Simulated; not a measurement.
**1,2-elimination from carbon**

Start structure (C2H4BrCl, singlet), relaxed at PBE0-D4/def2-TZVP:

```xyz
8
angstrom
Br -1.3952 -1.6409 0.5763
C -0.1620 -0.5073 -0.4185
Cl 1.3003 -1.4071 -0.8492
H -0.6773 -0.2897 -1.3496
C 0.1713 0.7295 0.3672
H -0.7424 1.2808 0.5950
H 0.8354 1.3656 -0.2222
H 0.6699 0.4691 1.3009
```

The step: C₂H₄BrCl (CC(Cl)Br) → C₂H₃Cl (C=CCl) + HBr; bonds formed: Br1–H8; bonds broken: Br1–C2, C5–H8. Basis: def2-TZVPP and def2-QZVPP; cores frozen in the correlated methods. Filled d shells of the heavier atoms are correlated. The def2 sets are not built for correlating such inner shells, so the correlated values are less sure here. Extrapolation: Hartree–Fock as exp(−7.88 √X), correlation as X^−2.97. Energies below are by CCSD(T) at an estimated basis limit (MP2 extrapolated from triple and quadruple zeta, plus CCSD(T) − MP2 in triple zeta).

Question: What are the electronic barrier and the energy of the step, from the start structure to the end structure? (To be estimated.)

Answer: The calculation gives: Barrier 57.33 kcal/mol; step energy 18.86 kcal/mol (uphill); reverse barrier, their difference, 38.48 kcal/mol. Barrier and step energy count from the start structure, the reverse barrier from the end structure.

The saddle point: One imaginary mode of 1142i cm⁻¹.
```tsv
pair	start (Å)	saddle (Å)	end (Å)
Br1–H8	3.04	2.00	1.43
Br1–C2	1.95	2.90	3.90
C5–H8	1.09	1.21	2.36
```

Zero-point energy (harmonic, PBE0-D4): ZPE is 35.74 kcal/mol at the start and 31.56 kcal/mol at the saddle, so the barrier goes from 57.33 to 53.14 kcal/mol.

First-order rate constant out of the start structure at 498 K by transition-state theory, with harmonic vibrational free energies alone and no tunnelling: ΔA‡ = 52.43 kcal/mol, so k = (kB T/h) exp(−ΔA‡/kB T) ≈ 10^-10 s⁻¹ (an order of magnitude at best: rotation, the number of equivalent paths and anharmonicity are left out).

The T1 diagnostic stays at or below 0.028. The T1 diagnostic is large here, which may signal multireference character or strong orbital relaxation, so CCSD(T) is less sure.

For scale, one of the runs: CCSD(T)/def2-TZVPP, 208 basis functions, launched by `dft run in.yaml --threads 4 --pin off --events-out ev --progress --plain --max-ram 9574MiB`. The run took 100 s on 4 CPU threads of an Arm Neoverse V1 (shared host), with 2.8 GiB of host memory at its peak.
